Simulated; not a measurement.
Species: Sc XIV. Configuration: [He] 2s2 2p3 3p1 (not the ground configuration). Calculated with a radial shooting solver on a logarithmic mesh with Libxc functionals: non-relativistic Kohn-Sham, exchange-only B88, spin-polarised, spherical densities, point nucleus; open shells are filled with parallel spins first.

Normalised radial functions P(r) = r R(r), r in bohr:

```
   r/bohr * 2s up, o 2s down (the largest magnitude, 1.86, reaches the edge; | marks zero, & curves that meet)
 0.005179                             |   &
 0.005793                             |   &
 0.006479                             |    &
 0.007247                             |    &
 0.008042                             |     &
 0.008995                             |     &
  0.01006                             |      &
  0.01125                             |      o*
  0.01259                             |       &
  0.01408                             |        &
  0.01575                             |        o*
  0.01747                             |         &
  0.01954                             |          &
  0.02186                             |          o*
  0.02445                             |           &
  0.02735                             |           o*
  0.03059                             |            &
  0.03421                             |            &
  0.03796                             |            &
  0.04246                             |            &
   0.0475                             |            &
  0.05312                             |           &
  0.05942                             |          &
  0.06646                             |        &
  0.07434                             |      &
  0.08249                             |    &
  0.09226                             | &
   0.1032                            &|
   0.1154                        &    |
   0.1291                    &        |
   0.1444                &            |
   0.1615            *o               |
   0.1792         &                   |
   0.2005      &                      |
   0.2242    &                        |
   0.2508  *o                         |
   0.2805  &                          |
   0.3138   &                         |
   0.3509     &                       |
   0.3894       &                     |
   0.4356          &                  |
   0.4872              &              |
   0.5449                 &           |
   0.6095                    o*       |
   0.6817                       &     |
   0.7625                         &   |
   0.8461                           & |
   0.9464                            &|
    1.059                            &|
    1.184                             &
    1.324                             &
    1.481                             &
    1.657                             &
    1.838                             &
    2.056                             &
      2.3                             &
    2.572                             &
```

2s up: eigenvalue -912.08 eV, 1 radial node at r = 0.0993 bohr, <r> = 0.323 bohr, 90 % of the charge inside 0.497 bohr. 2s down: eigenvalue -888.60 eV, 1 radial node at r = 0.0991 bohr, <r> = 0.326 bohr, 90 % of the charge inside 0.502 bohr.

Timing: the calculation behind this took 0.09 s (wall time) on one thread (processor not recorded).
